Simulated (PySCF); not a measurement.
PySCF input (TPSS/def2-TZVPD):

```python
from pyscf import gto, scf, dft

mol = gto.M(
    atom='''
    Se   -0.21872388   -0.12695634    0.22222286
    H    -0.59605512   -1.20668829   -0.73806274
    F     0.79757714    0.72198944   -0.84885284
    H     0.85447295   -0.97470113    0.82216094
    ''',
    basis='def2-tzvpd',
    charge=1,
    spin=0,
    verbose=4,
)

mf = dft.RKS(mol, xc='tpss').density_fit(auxbasis='def2-universal-jkfit')
mf.grids.level = 3
mf.conv_tol = 1e-9
mf.max_cycle = 100
mf.max_memory = 1500
mf.kernel()
if not mf.converged:
    mf = mf.newton()
    mf.kernel(mf.make_rdm1())
mf.analyze()
```

Output:

```
PySCF version 2.14.0

[INPUT] verbose = 4
[INPUT] num. atoms = 4
[INPUT] num. electrons = 44
[INPUT] charge = 1
[INPUT] spin (= nelec alpha-beta = 2S) = 0
[INPUT] symmetry False subgroup None
[INPUT] Mole.unit = angstrom
[INPUT] Symbol           X                Y                Z      unit          X                Y                Z       unit  Magmom
[INPUT]  1 Se    -0.218723880000  -0.126956340000   0.222222860000 AA   -0.413328230102  -0.239912712377   0.419940344018 Bohr   0.0
[INPUT]  2 H     -0.596055120000  -1.206688290000  -0.738062740000 AA   -1.126380931945  -2.280310385820  -1.394736441346 Bohr   0.0
[INPUT]  3 F      0.797577140000   0.721989440000  -0.848852840000 AA    1.507202357814   1.364362306428  -1.604099387659 Bohr   0.0
[INPUT]  4 H      0.854472950000  -0.974701130000   0.822160940000 AA    1.614719856349  -1.841918189004   1.553659006915 Bohr   0.0

nuclear repulsion = 123.415201168112
number of shells = 43
number of NR pGTOs = 189
number of NR cGTOs = 115
basis = def2-tzvpd
ecp = {}

******** <class 'pyscf.df.df_jk.DFRKS'> ********
method = DFRKS
initial guess = minao
damping factor = 0
level_shift factor = 0
DIIS = <class 'pyscf.scf.diis.CDIIS'>
diis_start_cycle = 1
diis_space = 8
diis_damp = 0
SCF conv_tol = 1e-09
SCF conv_tol_grad = None
SCF max_cycles = 100
direct_scf = False
XC library pyscf.dft.libxc version 7.1.2
    S. Lehtola, C. Steigemann, M. J. T. Oliveira, and M. A. L. Marques,  SoftwareX 7, 1–5 (2018)
XC functionals = tpss
    J. Tao, J. P. Perdew, V. N. Staroverov, and G. E. Scuseria,  Phys. Rev. Lett. 91, 146401 (2003)
    J. P. Perdew, J. Tao, V. N. Staroverov, and G. E. Scuseria,  J. Chem. Phys. 120, 6898 (2004)
    J. Tao, J. P. Perdew, V. N. Staroverov, and G. E. Scuseria,  Phys. Rev. Lett. 91, 146401 (2003)
    J. P. Perdew, J. Tao, V. N. Staroverov, and G. E. Scuseria,  J. Chem. Phys. 120, 6898 (2004)
radial grids:
    Treutler-Ahlrichs [JCP 102, 346 (1995); DOI:10.1063/1.469408] (M4) radial grids

becke partition: Becke, JCP 88, 2547 (1988); DOI:10.1063/1.454033
pruning grids: <function nwchem_prune>
grids dens level: 3
symmetrized grids: False
atomic radii adjust function: <function treutler_atomic_radii_adjust>
small_rho_cutoff = 0
Set gradient conv threshold to 3.16228e-05
Initial guess from minao.
tot grids = 54304
init E= -2501.83112453787
  HOMO = -0.331642621899665  LUMO = -0.129599359851831  gap/eV = 5.49788
cycle= 1 E= -2502.13016484567  delta_E= -0.299  |g|= 0.813  |ddm|= 1.61
  HOMO = -0.496623090253932  LUMO = -0.393378638115892  gap/eV = 2.80942
cycle= 2 E= -2501.54122313063  delta_E= 0.589  |g|= 2.02  |ddm|= 1.46
  HOMO = -0.615340270843687  LUMO = -0.412332474907686  gap/eV = 5.52412
cycle= 3 E= -2502.20858665345  delta_E= -0.667  |g|= 0.349  |ddm|= 1.09
  HOMO = -0.583986259975667  LUMO = -0.384090953692819  gap/eV = 5.43943
cycle= 4 E= -2502.22617272126  delta_E= -0.0176  |g|= 0.0608  |ddm|= 0.225
  HOMO = -0.584342813596311  LUMO = -0.384137128841552  gap/eV = 5.44787
cycle= 5 E= -2502.22665698318  delta_E= -0.000484  |g|= 0.0156  |ddm|= 0.038
  HOMO = -0.584128697722049  LUMO = -0.383827672255897  gap/eV = 5.45047
cycle= 6 E= -2502.22671491903  delta_E= -5.79e-05  |g|= 0.00488  |ddm|= 0.013
  HOMO = -0.584603277532677  LUMO = -0.384163729900948  gap/eV = 5.45424
cycle= 7 E= -2502.22672085786  delta_E= -5.94e-06  |g|= 0.000312  |ddm|= 0.00407
  HOMO = -0.584577658877412  LUMO = -0.384134236409764  gap/eV = 5.45434
cycle= 8 E= -2502.22672088613  delta_E= -2.83e-08  |g|= 6.66e-05  |ddm|= 0.000394
  HOMO = -0.584576125185075  LUMO = -0.384131385151761  gap/eV = 5.45438
cycle= 9 E= -2502.22672088712  delta_E= -9.94e-10  |g|= 2.19e-05  |ddm|= 6.85e-05
  HOMO = -0.584575051293658  LUMO = -0.384132312280535  gap/eV = 5.45432
Extra cycle  E= -2502.22672088684  delta_E= 2.89e-10  |g|= 4.67e-05  |ddm|= 4.52e-05
converged SCF energy = -2502.22672088684
**** SCF Summaries ****
Total Energy =                       -2502.226720886835210
Nuclear Repulsion Energy =             123.415201168111508
One-electron Energy =                -3714.345743507000407
Two-electron Energy =                 1088.703821452053262
Two-electron Coulomb Energy =         1186.677202874353270
DFT Exchange-Correlation Energy =      -97.973381422299937
HOMO-LUMO gap [eV] =                     5.454324746192217
**** MO energy ****
MO #1   energy= -453.197828447136  occ= 2
MO #2   energy= -57.9365868457323  occ= 2
MO #3   energy= -52.0085550002076  occ= 2
MO #4   energy= -52.0059528780714  occ= 2
MO #5   energy= -52.0043826706493  occ= 2
MO #6   energy= -24.6990777269743  occ= 2
MO #7   energy= -8.00184257856002  occ= 2
MO #8   energy= -5.96471149162012  occ= 2
MO #9   energy= -5.95653104535679  occ= 2
MO #10  energy= -5.95152152846358  occ= 2
MO #11  energy= -2.36856014903989  occ= 2
MO #12  energy= -2.36648479776346  occ= 2
MO #13  energy= -2.36288191086275  occ= 2
MO #14  energy= -2.3571032752768   occ= 2
MO #15  energy= -2.35623781856913  occ= 2
MO #16  energy= -1.40032568480097  occ= 2
MO #17  energy= -0.992334512498083 occ= 2
MO #18  energy= -0.735653060688408 occ= 2
MO #19  energy= -0.719740572936055 occ= 2
MO #20  energy= -0.677590032361479 occ= 2
MO #21  energy= -0.619303350410023 occ= 2
MO #22  energy= -0.584575051293658 occ= 2
MO #23  energy= -0.384132312280535 occ= 0
MO #24  energy= -0.304848766777525 occ= 0
MO #25  energy= -0.259843150171981 occ= 0
MO #26  energy= -0.153192098165513 occ= 0
MO #27  energy= -0.131213941157791 occ= 0
MO #28  energy= -0.126036928045043 occ= 0
MO #29  energy= -0.110697510929062 occ= 0
MO #30  energy= -0.106324915466441 occ= 0
MO #31  energy= -0.103060569228557 occ= 0
MO #32  energy= -0.0924112801660968 occ= 0
MO #33  energy= -0.0271666603203985 occ= 0
MO #34  energy= -0.01357270390879  occ= 0
MO #35  energy= 0.00758396104292978 occ= 0
MO #36  energy= 0.0083646217793009 occ= 0
MO #37  energy= 0.0154991248603684 occ= 0
MO #38  energy= 0.0183793153852786 occ= 0
MO #39  energy= 0.0402832879283161 occ= 0
MO #40  energy= 0.0459865715036959 occ= 0
MO #41  energy= 0.0461701857266108 occ= 0
MO #42  energy= 0.0486633089860893 occ= 0
MO #43  energy= 0.0563713441075891 occ= 0
MO #44  energy= 0.105738210606002  occ= 0
MO #45  energy= 0.12656696759673   occ= 0
MO #46  energy= 0.134945113133404  occ= 0
MO #47  energy= 0.1383693925752    occ= 0
MO #48  energy= 0.222523769371573  occ= 0
MO #49  energy= 0.233314338512538  occ= 0
MO #50  energy= 0.239629226081115  occ= 0
MO #51  energy= 0.263706646032886  occ= 0
MO #52  energy= 0.301748063766677  occ= 0
MO #53  energy= 0.307808110392303  occ= 0
MO #54  energy= 0.320275411409468  occ= 0
MO #55  energy= 0.335753959349908  occ= 0
MO #56  energy= 0.398354616927619  occ= 0
MO #57  energy= 0.435521894414746  occ= 0
MO #58  energy= 0.450715747560341  occ= 0
MO #59  energy= 0.475734140043932  occ= 0
MO #60  energy= 0.599420171507435  occ= 0
MO #61  energy= 0.622472752246293  occ= 0
MO #62  energy= 0.661052829658737  occ= 0
MO #63  energy= 0.829417711946689  occ= 0
MO #64  energy= 0.905205561598813  occ= 0
MO #65  energy= 0.913603523958374  occ= 0
MO #66  energy= 0.926235533872565  occ= 0
MO #67  energy= 0.930012296723262  occ= 0
MO #68  energy= 0.937999488801002  occ= 0
MO #69  energy= 0.950465036670161  occ= 0
MO #70  energy= 0.976815398016461  occ= 0
MO #71  energy= 1.00189295544605   occ= 0
MO #72  energy= 1.02914403136942   occ= 0
MO #73  energy= 1.10134626062505   occ= 0
MO #74  energy= 1.17961985650606   occ= 0
MO #75  energy= 1.24256197337975   occ= 0
MO #76  energy= 1.24395767337288   occ= 0
MO #77  energy= 1.31180665242648   occ= 0
MO #78  energy= 1.34859721825888   occ= 0
MO #79  energy= 1.50275845940204   occ= 0
MO #80  energy= 1.63959277401229   occ= 0
MO #81  energy= 1.66682174146566   occ= 0
MO #82  energy= 1.71558156703892   occ= 0
MO #83  energy= 1.74687793783084   occ= 0
MO #84  energy= 1.93388120156965   occ= 0
MO #85  energy= 1.97467061292122   occ= 0
MO #86  energy= 2.08337256619687   occ= 0
MO #87  energy= 2.11611099460263   occ= 0
MO #88  energy= 2.22553624701206   occ= 0
MO #89  energy= 2.38245536593125   occ= 0
MO #90  energy= 2.58784466258265   occ= 0
MO #91  energy= 2.63847050185298   occ= 0
MO #92  energy= 2.66736362031661   occ= 0
MO #93  energy= 2.99412984930441   occ= 0
MO #94  energy= 3.00156443335981   occ= 0
MO #95  energy= 3.18567348167345   occ= 0
MO #96  energy= 3.29738762767751   occ= 0
MO #97  energy= 3.29985992397236   occ= 0
MO #98  energy= 3.33580643781819   occ= 0
MO #99  energy= 3.59450719796761   occ= 0
MO #100 energy= 3.74437568605467   occ= 0
MO #101 energy= 4.04614816961773   occ= 0
MO #102 energy= 6.30536656276767   occ= 0
MO #103 energy= 6.57890080345757   occ= 0
MO #104 energy= 6.59301220344303   occ= 0
MO #105 energy= 6.59400818015824   occ= 0
MO #106 energy= 6.59737035504193   occ= 0
MO #107 energy= 6.71276082241212   occ= 0
MO #108 energy= 6.71416831579      occ= 0
MO #109 energy= 6.90471423599593   occ= 0
MO #110 energy= 8.10368855233938   occ= 0
MO #111 energy= 8.13080742324757   occ= 0
MO #112 energy= 8.22260650666614   occ= 0
MO #113 energy= 8.2237098271842    occ= 0
MO #114 energy= 8.69524011521211   occ= 0
MO #115 energy= 56.6976893114188   occ= 0
 ** Mulliken pop on meta-lowdin orthogonal AOs  **
 ** Mulliken pop  **
pop of  0 Se 1s           1.99997
pop of  0 Se 2s           1.99962
pop of  0 Se 3s           1.99872
pop of  0 Se 4s           1.70669
pop of  0 Se 5s           0.00414
pop of  0 Se 6s           0.00165
pop of  0 Se 7s           0.00075
pop of  0 Se 2px          1.99998
pop of  0 Se 2py          1.99998
pop of  0 Se 2pz          1.99998
pop of  0 Se 3px          1.99976
pop of  0 Se 3py          1.99976
pop of  0 Se 3pz          1.99975
pop of  0 Se 4px          1.07053
pop of  0 Se 4py          1.03674
pop of  0 Se 4pz          0.98765
pop of  0 Se 5px          0.01931
pop of  0 Se 5py          0.01967
pop of  0 Se 5pz          0.01995
pop of  0 Se 6px          0.00115
pop of  0 Se 6py          0.00140
pop of  0 Se 6pz          0.00139
pop of  0 Se 7px          0.00022
pop of  0 Se 7py          0.00023
pop of  0 Se 7pz          0.00022
pop of  0 Se 3dxy         1.99976
pop of  0 Se 3dyz         1.99974
pop of  0 Se 3dz^2        1.99980
pop of  0 Se 3dxz         1.99977
pop of  0 Se 3dx2-y2      1.99980
pop of  0 Se 4dxy         0.00984
pop of  0 Se 4dyz         0.01065
pop of  0 Se 4dz^2        0.00814
pop of  0 Se 4dxz         0.00619
pop of  0 Se 4dx2-y2      0.00885
pop of  0 Se 5dxy         0.00080
pop of  0 Se 5dyz         0.00092
pop of  0 Se 5dz^2        0.00023
pop of  0 Se 5dxz         0.00053
pop of  0 Se 5dx2-y2      0.00031
pop of  0 Se 6dxy         0.00022
pop of  0 Se 6dyz         0.00023
pop of  0 Se 6dz^2        0.00014
pop of  0 Se 6dxz         0.00023
pop of  0 Se 6dx2-y2      0.00012
pop of  0 Se 7dxy         0.00004
pop of  0 Se 7dyz         0.00004
pop of  0 Se 7dz^2        0.00002
pop of  0 Se 7dxz         0.00004
pop of  0 Se 7dx2-y2      0.00002
pop of  0 Se 4f-3         0.00033
pop of  0 Se 4f-2         0.00178
pop of  0 Se 4f-1         0.00045
pop of  0 Se 4f+0         0.00048
pop of  0 Se 4f+1         0.00067
pop of  0 Se 4f+2         0.00115
pop of  0 Se 4f+3         0.00060
pop of  1 H 1s            0.84088
pop of  1 H 2s            0.01430
pop of  1 H 3s            0.00150
pop of  1 H 2px           0.00098
pop of  1 H 2py           0.00275
pop of  1 H 2pz           0.00343
pop of  1 H 3px           0.00139
pop of  1 H 3py           0.00142
pop of  1 H 3pz           0.00095
pop of  2 F 1s            1.99997
pop of  2 F 2s            1.91463
pop of  2 F 3s            0.00276
pop of  2 F 4s            0.00082
pop of  2 F 5s            0.00033
pop of  2 F 6s            0.00014
pop of  2 F 2px           1.78377
pop of  2 F 2py           1.84257
pop of  2 F 2pz           1.76386
pop of  2 F 3px           0.00289
pop of  2 F 3py           0.00380
pop of  2 F 3pz           0.00273
pop of  2 F 4px           0.00147
pop of  2 F 4py           0.00088
pop of  2 F 4pz           0.00138
pop of  2 F 5px           0.00089
pop of  2 F 5py           0.00080
pop of  2 F 5pz           0.00087
pop of  2 F 3dxy          0.00245
pop of  2 F 3dyz          0.00265
pop of  2 F 3dz^2         0.00239
pop of  2 F 3dxz          0.00293
pop of  2 F 3dx2-y2       0.00201
pop of  2 F 4dxy          0.00096
pop of  2 F 4dyz          0.00105
pop of  2 F 4dz^2         0.00100
pop of  2 F 4dxz          0.00108
pop of  2 F 4dx2-y2       0.00084
pop of  2 F 5dxy          0.00021
pop of  2 F 5dyz          0.00025
pop of  2 F 5dz^2         0.00029
pop of  2 F 5dxz          0.00038
pop of  2 F 5dx2-y2       0.00023
pop of  2 F 4f-3          0.00004
pop of  2 F 4f-2          0.00011
pop of  2 F 4f-1          0.00005
pop of  2 F 4f+0          0.00004
pop of  2 F 4f+1          0.00006
pop of  2 F 4f+2          0.00006
pop of  2 F 4f+3          0.00004
pop of  3 H 1s            0.84088
pop of  3 H 2s            0.01430
pop of  3 H 3s            0.00150
pop of  3 H 2px           0.00386
pop of  3 H 2py           0.00165
pop of  3 H 2pz           0.00165
pop of  3 H 3px           0.00083
pop of  3 H 3py           0.00172
pop of  3 H 3pz           0.00121
 ** Mulliken atomic charges  **
charge of    0Se =      1.07889
charge of    1H =      0.13240
charge of    2F =     -0.34369
charge of    3H =      0.13240

WARN: System has nonzero charge 1; the dipole moment is origin-dependent.
Location of origin: [0. 0. 0.]

Dipole moment(X, Y, Z, Debye): -0.87506, -2.44063,  1.17643
```
